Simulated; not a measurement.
Valence configurations of Th I (all share [Rn]). Calculated with a radial shooting solver on a logarithmic mesh with Libxc functionals: scalar-relativistic Kohn-Sham, LDA (Slater exchange, Perdew-Wang correlation), spin-polarised, spherical densities, point nucleus; open shells are filled with parallel spins first (spin-orbit coupling, left out, can overturn this in heavy ions). Energies are relative to 6d2 7s2; eigenvalues in eV for spin up.

valence          E (eV)  moment (Bohr magnetons)   e(5f)   e(6d)   e(7p)   e(7s)
6d2 7s2           0.000                        2       -  -3.516       -  -4.819
6d2 7s1.5 7p0.5   1.306                        3       -  -4.103  -1.877  -5.346
5f1 6d2 7s1       1.188                        4  -0.905  -2.442       -  -4.313
5f0.5 6d2 7s1.5   0.332                        3  -2.370  -2.939       -  -4.558
5f1 6d1 7s2       0.229                        2  -1.650  -2.722       -  -4.406
6d1 7s2 7p1       2.431                        2       -  -5.116  -2.304  -6.015
6d2 7s1 7p1       2.462                        4       -  -4.624  -2.222  -5.804
7s2 7p2           5.643                        2       -       -  -3.027  -7.105
6d3 7s1           0.426                        4       -  -3.082       -  -4.633

NIST lists [Rn] 6d2 7s2 as the ground configuration; this level of theory agrees among the configurations tried. The energies are those of spherical high-spin densities, not of single terms. No valid solution was reached for [Rn] 5f2 7s2.

Cost: 10 timed runs behind this (1 unconverged or failed) lasted 0.31 to 0.65 s of wall time each (median 0.33 s), on one thread (processor not recorded).
